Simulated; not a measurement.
Input file:

```yaml
crystal:
  periodic: [false, false, false]
  atoms:
    - { symbol: B, position_ang: [-0.002996, 0.262261, 0.064866] }
    - { symbol: F, position_ang: [-0.005674, 0.536714, 1.354803] }
    - { symbol: F, position_ang: [1.135556, 0.18762, -0.587518] }
    - { symbol: F, position_ang: [-1.140951, 0.127383, -0.578806] }
    - { symbol: H, position_ang: [0.076727, -2.050222, 0.66547] }
    - { symbol: H, position_ang: [0.048738, -1.589655, 1.215386] }
basis:
  gaussian: { orbitals: def2-SVPD }
hamiltonian:
  xc: pbe0
  dispersion: d4
relax:
  f_tol: 0.03
  max_steps: 50
output:
  orbitals: {}
```

Launched with:

```bash
$ dft run input.yaml --threads 2 --pin off --max-ram 3072MiB --backend cpu --events-out ev --progress --plain --runs-dir out
```

Hardware: 2 threads of Intel(R) Xeon(R) Platinum 8259CL CPU @ 2.50GHz (Skylake/Cascade Lake), with other jobs on the host.

Q: Roughly how long does this run take, and how much memory?

A: 11 s, with a peak of 0.19 GiB, for 6 ionic steps.
